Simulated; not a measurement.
Reactions of `B[SiH](F)F`.

Gas-phase electronic energies from the program, PBE0-D4/def2-TZVP geometries. CCSD(T)/CBS is the MP2 limit (def2-TZVPP, def2-QZVPP) plus CCSD(T) − MP2 in def2-TZVPP, frozen cores. This one scheme is used for every species. Functionals use def2-TZVPP. For Br, Ge, Se outer-core shells are correlated without core-valence functions, which leaves a few kJ/mol of doubt a bond. Scalar relativity is left out up to krypton. One conformer a species, not always the lowest. Close contacts that the SMILES don't draw, and that count in the energies: O···B 1.68 Å in `BCO`; Br···B 2.66 Å in `B[SiH](F)Br`; Se···B 2.25 Å in `B[SiH](F)[SeH]`.

```json
{"reaction": "`B[SiH](F)F` + `[CH3][Ge]([F])([F])[AlH2]` → `[BH2][Ge]([F])([F])[AlH2]` + `C[SiH](F)F`", "ωB97M-V (kcal/mol)": "-7.5", "ωB97X-V (kcal/mol)": "-6.5"}
{"reaction": "`B[SiH](F)F` + `B[SiH2]F` → `B[SiH](B)F` + `F[SiH2]F`", "ωB97M-V (kcal/mol)": "-3.2", "ωB97X-V (kcal/mol)": "-2.6"}
{"reaction": "`B[SiH](F)F` + `OCO[SiH3]` → `F[SiH](F)O[SiH3]` + `BCO`", "ωB97M-V (kcal/mol)": "-55.8", "ωB97X-V (kcal/mol)": "-52.6"}
{"reaction": "`B[SiH](F)F` + `O[CH2][GeH3]` → `BO[CH2][GeH3]` + `F[SiH2]F`", "ωB97M-V (kcal/mol)": "-44.6", "ωB97X-V (kcal/mol)": "-42.9"}
{"reaction": "`B[SiH](F)F` + `C[CH](Cl)[GeH2][F]` → `B[Si](F)(F)F` + `C[CH](Cl)[GeH3]`", "ωB97M-V (kcal/mol)": "-23.7", "ωB97X-V (kcal/mol)": "-22.6"}
{"reaction": "`B[SiH](F)F` + `C[SiH2]CBr` → `B[SiH](F)Br` + `C[SiH2]CF`", "ωB97M-V (kcal/mol)": "21.6", "ωB97X-V (kcal/mol)": "22.4"}
{"reaction": "`B[SiH](F)F` + CH₃OH → `B[SiH](F)OC` + H–F", "ωB97M-V (kcal/mol)": "8.7", "ωB97X-V (kcal/mol)": "8.9"}
{"reaction": "`B[SiH](F)F` + `[SiH3]S` → `F[SiH](F)S[SiH3]` + BH₃", "ωB97M-V (kcal/mol)": "-24.0", "ωB97X-V (kcal/mol)": "-22.5"}
{"reaction": "`B[SiH](F)F` + CH₃OH → `C[SiH](F)F` + `BO`", "ωB97M-V (kcal/mol)": "-70.7", "ωB97X-V (kcal/mol)": "-67.7"}
{"reaction": "`B[SiH](F)F` + `CB(O)[SeH]` → `B[SiH](F)[SeH]` + `CB(O)F`", "ωB97M-V (kcal/mol)": "-9.3", "ωB97X-V (kcal/mol)": "-6.8"}
```

**Question.** Give the CCSD(T)/CBS values in the same order. (Best estimate.)

**Answer.** The program gave: -6.7, -3.2, -55.4, -43.8, -24.6, 24.6, 8.0, -23.3, -69.3, -6.3 kcal/mol.

Largest T1 diagnostic: 0.014, for `BO`.

Wall-clock times of runs on species here (2 to 11 atoms): PBE0-D4/def2-TZVPP single point (28 runs), 0.15 to 19 s each on 2 to 4 threads; wB97M-V/def2-TZVPP single point (28 runs), 0.55 to 60 s each on 2 to 4 threads; MP2/def2-QZVPP single point (23 runs), 5.5 s to 1.7 min each on 2 to 4 threads, plus one NVIDIA H100 GPU for one of the runs; PBE0-D4/def2-TZVP vibrational analysis (23 runs), 1.2 s to 7 min each on 2 to 4 threads. They ran on various AMD EPYC, Arm Neoverse and Intel Xeon processors (where recorded). Some hosts and some GPUs were shared, so the times are rough. The program was a development build.
